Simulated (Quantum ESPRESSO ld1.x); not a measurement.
Values are calculated unless marked as measured or tabulated.
All-electron atom: Po80+ in [He] 2s2. Code: ld1.x of Quantum ESPRESSO 7.5. Model: Dirac Kohn-Sham, BLYP, spin-unpolarised, spherical densities, point nucleus.

Unscreened Slater integrals over Kohn-Sham orbitals (cm^-1). Large and small components are both included.

integral,value
"F0(2s1/2,2s1/2)",3208000
"F0(2s1/2,1s1/2)",4672200
"G0(2s1/2,1s1/2)",602400
"F0(1s1/2,1s1/2)",1.3555e+07

The calculation behind this took 0.87 s on one thread (processor not recorded).
